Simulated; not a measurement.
The numbers below are computed, except where a source is named.
Species: Sc I. Configuration: [Ar] 4s2 4d1 (not the ground configuration).

Code: a radial shooting solver on a logarithmic mesh with Libxc functionals. Model: scalar-relativistic Kohn-Sham, revPBE, spin-polarised, spherical densities, finite nucleus; open shells are filled with parallel spins first; Fermi nuclear charge, rms radius 3.5459 fm.

Energy parts (hartree):
| part | energy |
|---|---|
| total | -763.93922 |
| kinetic | 769.77274 |
| electron-nucleus | -1808.23186 |
| Hartree | 313.20890 |
| exchange-correlation | -38.68900 |

Orbitals (lengths in bohr, moments of r in powers of bohr; r(90%) holds 90 % of the orbital's charge):
| orbital | occ. | eigenvalue (hartree) | r(90%) |
|---|---|---|---|
| 1s down | 1 | -161.9558 | 0.130 |
| 1s up | 1 | -161.9557 | 0.130 |
| 2s up | 1 | -17.80683 | 0.534 |
| 2s down | 1 | -17.80655 | 0.534 |
| 2p up | 3 | -14.63526 | 0.507 |
| 2p down | 3 | -14.63505 | 0.507 |
| 3s up | 1 | -2.35499 | 1.58 |
| 3s down | 1 | -2.35433 | 1.58 |
| 3p up | 3 | -1.55565 | 1.75 |
| 3p down | 3 | -1.55508 | 1.75 |
| 4s up | 1 | -0.29142 | 4.75 |
| 4s down | 1 | -0.28724 | 4.73 |
| 4d up | 1 | -0.02880 | 13.5 |

The highest occupied level is 4d up at -0.784 eV. The density falls to 0.001 e/bohr^3 at r = 4.79 bohr. Spin moment in Bohr magnetons: 1. The spin density at the nucleus is -0.09566 e/bohr^3 (1s -0.00110, 2s -0.00805, 3s 0.00940, 4s -0.09592).

Timing: the calculation behind this took 0.32 s of wall time on one thread (processor not recorded).
